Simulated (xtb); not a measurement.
Co(acac)3 (C15H21CoO6), SMILES CC1=CC(=[O]->[Co]23([O]C(C)=CC(C)=[O]->3)([O]1)[O]C(C)=CC(C)=[O]->2)C, multiplicity 1. All values are semi-empirical tight-binding results from xtb (GFN2-xTB unless named), good for trends rather than for accurate numbers. Geometry: GFN2-xTB. The spin state was assumed, not searched. One conformer was computed; it need not be the lowest.

For metal compounds this method's bond lengths and energies can be far off.

Computed properties:
```
Property                                        Value
-------------------------------------  --------------
orbital gap                                   2.36 eV
zero-point energy                      207.8 kcal/mol
G − E(el) at 298.15 K (modified RRHO)  172.8 kcal/mol
```
